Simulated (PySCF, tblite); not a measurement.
C5H11GeNSi.
SMILES: `C[C@@]1(C#N)C[SiH2][CH2][GeH2]1`

Jobs on this species (19 atoms, 94 electrons) with PySCF (density fitting) and tblite. Hardware of each: an Arm Neoverse N1 with one thread, no GPU, on a shared host. Other jobs ran on the host; a repeat could differ by tens of per cent or more.

```tsv
level and settings	work	basis functions	SCF cycles	wall time
PBE0/pcSseg-1	shieldings, ring-centre shieldings, charges and field gradients	222	?	?
GFN2-xTB	Hessian by finite differences	–	–	–
GFN2-xTB	L-BFGS relaxation	–	–	–
```

**Question.** Fill in the missing figures.

**Answer.** 
- PBE0/pcSseg-1; shieldings, ring-centre shieldings, charges and field gradients: 96 s, 13 SCF cycles

***

C₇H₁₃AsO.
SMILES: `CC(=O)[C@@H]([AsH2])C=C(C)C`

Jobs on this species (22 atoms, 96 electrons) with PySCF (density fitting) and tblite. Hardware of each: Arm Neoverse N1, one thread, shared host. The host was shared with other jobs, so the times are rough.

All jobs:

| level and settings | work | basis functions | SCF cycles | wall time |
| --- | --- | --- | --- | --- |
| GFN2-xTB | Hessian by finite differences | – | – | – |
| GFN2-xTB | L-BFGS relaxation | – | – | – |
| PBE0/pcSseg-1 | shieldings, charges and field gradients | 242 | 13 | 1.9 min |
